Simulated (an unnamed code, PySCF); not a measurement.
The unnamed-code input:
Unnamed-code input:
```yaml
crystal:
  periodic: [false, false, false]
  atoms:
    - {symbol: O, position_ang: [1.30260000, -0.68770000, 0.16370000]}
    - {symbol: C, position_ang: [0.54770000, 0.48680000, -0.07300000]}
    - {symbol: C, position_ang: [-0.89320000, 0.05090000, -0.34010000]}
    - {symbol: O, position_ang: [-1.44480000, -0.61330000, 0.76470000]}
    - {symbol: H, position_ang: [2.21430000, -0.44810000, 0.34940000]}
    - {symbol: H, position_ang: [0.57520000, 1.14410000, 0.80610000]}
    - {symbol: H, position_ang: [0.93500000, 1.03380000, -0.94260000]}
    - {symbol: H, position_ang: [-1.51960000, 0.92540000, -0.52550000]}
    - {symbol: H, position_ang: [-0.90580000, -0.59780000, -1.22740000]}
    - {symbol: H, position_ang: [-0.81140000, -1.29420000, 1.02450000]}
basis:
  gaussian:
    orbitals: def2-SVP
hamiltonian:
  xc: pbe0
total_charge: -1
magnetization: {spin_polarized: true, initial_magnetization: 1}
accuracy: high
```

Q: Give the equivalent PySCF input.

A: Several could match; the one computed here: 
```python
from pyscf import gto, scf, dft

mol = gto.Mole()
mol.atom = '''
    O     1.30260000   -0.68770000    0.16370000
    C     0.54770000    0.48680000   -0.07300000
    C    -0.89320000    0.05090000   -0.34010000
    O    -1.44480000   -0.61330000    0.76470000
    H     2.21430000   -0.44810000    0.34940000
    H     0.57520000    1.14410000    0.80610000
    H     0.93500000    1.03380000   -0.94260000
    H    -1.51960000    0.92540000   -0.52550000
    H    -0.90580000   -0.59780000   -1.22740000
    H    -0.81140000   -1.29420000    1.02450000
'''
mol.basis = 'def2-svp'
mol.charge = -1
mol.spin = 1
mol.verbose = 4
mol.build()

mf = dft.UKS(mol)
mf.xc = 'pbe0'
mf.grids.atom_grid = (99, 590)
mf.grids.prune = None
mf.kernel()
```

Both were run: the unnamed code gave -229.704834 Eh and PySCF -229.704834 Eh, 0.000 mEh apart.
